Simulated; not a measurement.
Reaction (ligand exchange at the Sn–N bond): `C[O][Sn][NH2]` + CH₃SH → `C[O][Sn][S]C` + NH₃

Calculated with an electronic-structure code (gas phase, PBE0-D4/def2-TZVP geometries, no zero-point term in ΔE). CBS: MP2 limit from def2 TZ/QZ plus the TZ coupled-cluster correction, frozen cores. This one scheme is used for every species. Functionals use def2-TZVPP. def2 core potentials past Kr. For Sn outer-core shells are correlated without core-valence functions, which leaves a few kJ/mol of doubt a bond. One conformer a species, not always the lowest.

```
             level  ΔE (kcal/mol)  difference from CCSD(T)/CBS
         r2SCAN-D4          -11.7                         -0.4
      CAM-B3LYP-D4           -9.9                          1.4
           ωB97X-V           -9.6                          1.7
            B2PLYP          -10.3                          1.0
               PBE          -11.6                         -0.3
           r2SCAN0          -11.3                          0.0
         CAM-B3LYP           -8.5                          2.8
  CCSD(T)/def2-SVP          -10.4                          0.9
SCS-MP2/def2-TZVPP           -9.9                          1.4
CCSD(T)/def2-TZVPP          -10.2                          1.1
       CCSD(T)/CBS          -11.3                            0
```

Largest T1 diagnostic among the species: 0.017.

In def2-TZVPP, CCSD(T) changes the Hartree–Fock value by −1.5 kcal/mol (the triples alone add −0.7 kcal/mol) and MP2 changes it by −2.3 kcal/mol. The D4 term adds −2.1 kcal/mol with B3LYP and −1.2 kcal/mol with PBE0; it sums over pairs of atoms, weighted by their polarisabilities, and B3LYP, whose exchange is more repulsive, gets the larger term.

B3LYP here is the variant with VWN-RPA as its local correlation; programs differ in this.

CCSD(T)/CBS has its own doubt, a few kJ/mol and more with outer-core shells, so smaller differences from it don't rank the levels.

Wall times of runs on species here (4 to 11 atoms): PBE0-D4/def2-TZVPP single point (4 runs), 0.35 to 7 s each on 2 to 4 threads; B3LYP-D4/def2-TZVPP single point (4 runs), 0.5 to 10 s each on 2 to 4 threads; CCSD(T)/def2-SVP single point (4 runs), 0.2 to 20 s each on 2 to 4 threads; PBE0-D4/def2-TZVP relaxation (4 runs), 2.4 to 44 s each on 2 to 4 threads, plus one NVIDIA H100 GPU for one of the runs. They ran on AMD EPYC 7R13 or Intel Xeon 6975P-C (where recorded). Some hosts and some GPUs were shared, and the program was a development build.
